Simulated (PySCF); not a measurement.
Atoms are numbered as in `[NH2:1][c:2]1[cH:3][cH:4][cH:5][c:6]([F:7])[cH:8]1`. Each H is labelled by its parent atom.

PySCF calculation with shielding tensors at PBE0/pcSseg-1 (GIAO) and GFN2-xTB geometry; a single conformation, no relativistic terms, rapidly exchanging positions averaged, no solvent.

References, each an isolated molecule treated in the same way: TMS for 13C (σref 186.93).

Do the 13C shifts follow the atomic charges (in e)? Tabulate both.

Results:


```tsv
atoms	hybridisation	δ (ppm)	σ para (ppm)	Hirshfeld	IAO	Mulliken	ESP-fitted
C6	sp2	174.6	-239	+0.09	+0.31	+0.32	+0.42
C2	sp2	153.8	-221	+0.06	+0.14	+0.05	+0.43
C4	sp2	136.5	-204	-0.04	-0.13	-0.07	-0.08
C3	sp2	111.8	-178	-0.09	-0.22	-0.07	-0.38
C5	sp2	108.9	-178	-0.09	-0.23	-0.16	-0.36
C8	sp2	103.8	-172	-0.10	-0.25	-0.12	-0.50
```

Correlation coefficients of δ with charge over these carbons: Hirshfeld +0.98, IAO +0.97, Mulliken +0.92, ESP-fitted +0.97; with the paramagnetic shielding -1.00. With so few points these coefficients are fragile. Charge is one influence among several: hybridisation and low-lying excitations act through the paramagnetic term.

Shifts are as computed. Against solution values, carbons near 30 ppm lie about +3 ppm off and those near 130 ppm about +5 ppm. Of 1211 compounds with measured shifts, 218 miss one by over three times the rms of a fit or turn the order of signals round; such compounds aren't used in these exercises.

Cost: the PBE0/pcSseg-1 NMR shielding run behind this (14 atoms in its input) took 20 s (wall time) on one thread (processor not recorded).
